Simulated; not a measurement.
Ta3+, configuration [Kr] 4d10 4f14 5s1 5p6 5d2 6s1 (not the ground configuration).

Calculated with a radial shooting solver on a logarithmic mesh with Libxc functionals: Dirac Kohn-Sham, PBEsol, spin-unpolarised, spherical densities, finite nucleus; open shells are shared between the two j in proportion to 2j + 1; Fermi nuclear charge, rms radius 5.3507 fm.

Energy parts (Ry):
| part | energy |
|---|---|
| total | -31228.8256 |
| kinetic | 35037.1729 |
| electron-nucleus | -77701.4957 |
| Hartree | 12058.2700 |
| exchange-correlation | -622.7728 |

Orbitals (lengths in bohr, moments of r in powers of bohr):
| orbital | occ. | eigenvalue (Ry) | <r^4> | <1/r> | <r> |
|---|---|---|---|---|---|
| 1s1/2 | 2 | -4943.984 | 6.216e-07 | 85.37 | 0.01867 |
| 2s1/2 | 2 | -851.1624 | 0.00009349 | 20.74 | 0.07837 |
| 2p1/2 | 2 | -813.8196 | 0.00005643 | 20.71 | 0.06488 |
| 2p3/2 | 4 | -720.5160 | 0.00008126 | 17.50 | 0.07272 |
| 3s1/2 | 2 | -197.0018 | 0.003470 | 7.609 | 0.2044 |
| 3p1/2 | 2 | -180.3564 | 0.003068 | 7.527 | 0.1943 |
| 3p3/2 | 4 | -160.2717 | 0.004021 | 6.697 | 0.2089 |
| 3d3/2 | 4 | -132.0774 | 0.002744 | 6.591 | 0.1830 |
| 3d5/2 | 6 | -127.7005 | 0.002980 | 6.393 | 0.1874 |
| 4s1/2 | 2 | -42.26137 | 0.08239 | 3.194 | 0.4589 |
| 4p1/2 | 2 | -35.39416 | 0.09045 | 3.085 | 0.4646 |
| 4p3/2 | 4 | -30.76563 | 0.1189 | 2.795 | 0.4977 |
| 4d3/2 | 4 | -19.46037 | 0.1552 | 2.578 | 0.5165 |
| 4d5/2 | 6 | -18.60978 | 0.1693 | 2.509 | 0.5279 |
| 4f5/2 | 6 | -4.54027 | 0.5720 | 2.031 | 0.6256 |
| 4f7/2 | 8 | -4.39295 | 0.6137 | 2.002 | 0.6354 |
| 5s1/2 | 1 | -7.90427 | 2.557 | 1.241 | 1.086 |
| 5p1/2 | 2 | -5.86535 | 3.852 | 1.118 | 1.190 |
| 5p3/2 | 4 | -5.17555 | 5.215 | 1.021 | 1.283 |
| 5d3/2 | 0.8 | -2.48387 | 19.08 | 0.7479 | 1.719 |
| 5d5/2 | 1.2 | -2.41343 | 20.92 | 0.7285 | 1.761 |
| 6s1/2 | 1 | -2.15534 | 79.34 | 0.4966 | 2.589 |

The highest occupied level is 6s1/2 at -29.325 eV. Summed over all electrons, <r^2> = 39.57 bohr^2, which gives a Langevin (diamagnetic) susceptibility term of -31.3 x 10^-6 cm^3/mol. The density falls to 0.001 e/bohr^3 at r = 3.80 bohr. The electron density at the nucleus is 1.31e+06 e/bohr^3.

Cost: the calculation behind this took 0.23 s of wall time on one thread (processor not recorded).
